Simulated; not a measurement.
All-electron atom: Np4+ in [Xe] 4f14 5d10 5f3 6s1.75 6p6 7p0.25 (fractional occupations, a model configuration). Method: Dirac Kohn-Sham, LDA (Slater exchange, Perdew-Wang correlation), spin-unpolarised, spherical densities, finite nucleus; open shells are shared between the two j in proportion to 2j + 1; Fermi nuclear charge, rms radius 5.7436 fm; computed with a radial shooting solver on a logarithmic mesh with Libxc functionals.

Unscreened Slater integrals over Kohn-Sham orbitals (hartree). Large and small components are both included. Empty in this configuration: 6d3/2.

\begin{tabular}{lr}
integral & value \\ \hline
F0(7p3/2,7p3/2) & 0.24512 \\
F2(7p3/2,7p3/2) & 0.13559 \\
F0(7p3/2,7p1/2) & 0.25570 \\
G2(7p3/2,7p1/2) & 0.13378 \\
F0(7p3/2,5f7/2) & 0.31202 \\
F2(7p3/2,5f7/2) & 0.073451 \\
G2(7p3/2,5f7/2) & 0.020076 \\
G4(7p3/2,5f7/2) & 0.018676 \\
F0(7p3/2,5f5/2) & 0.31267 \\
F2(7p3/2,5f5/2) & 0.072199 \\
G2(7p3/2,5f5/2) & 0.019659 \\
G4(7p3/2,5f5/2) & 0.018277 \\
F0(7p3/2,6d3/2) & 0.28675 \\
F2(7p3/2,6d3/2) & 0.11638 \\
G1(7p3/2,6d3/2) & 0.047519 \\
G3(7p3/2,6d3/2) & 0.042643 \\
F0(7p1/2,7p1/2) & 0.26883 \\
F0(7p1/2,5f7/2) & 0.33821 \\
G4(7p1/2,5f7/2) & 0.022351 \\
F0(7p1/2,5f5/2) & 0.33898 \\
G2(7p1/2,5f5/2) & 0.023510 \\
F0(7p1/2,6d3/2) & 0.30824 \\
G1(7p1/2,6d3/2) & 0.079555 \\
F0(5f7/2,5f7/2) & 0.70936 \\
F2(5f7/2,5f7/2) & 0.35580 \\
F4(5f7/2,5f7/2) & 0.23255 \\
F6(5f7/2,5f7/2) & 0.17069 \\
F0(5f7/2,5f5/2) & 0.71633 \\
F2(5f7/2,5f5/2) & 0.35925 \\
F4(5f7/2,5f5/2) & 0.23484 \\
G2(5f7/2,5f5/2) & 0.35885 \\
G4(5f7/2,5f5/2) & 0.23463 \\
G6(5f7/2,5f5/2) & 0.17224 \\
F0(5f7/2,6d3/2) & 0.47686 \\
F2(5f7/2,6d3/2) & 0.18074 \\
G3(5f7/2,6d3/2) & 0.083867 \\
G5(5f7/2,6d3/2) & 0.064110 \\
F0(5f5/2,5f5/2) & 0.72353 \\
F2(5f5/2,5f5/2) & 0.36300 \\
F4(5f5/2,5f5/2) & 0.23739 \\
F0(5f5/2,6d3/2) & 0.47860 \\
F2(5f5/2,6d3/2) & 0.17821 \\
G1(5f5/2,6d3/2) & 0.10282 \\
G3(5f5/2,6d3/2) & 0.080420 \\
F0(6d3/2,6d3/2) & 0.40099 \\
F2(6d3/2,6d3/2) & 0.21894 \\
\end{tabular}

Cost: the run behind this took 0.21 s on one thread (processor not recorded).
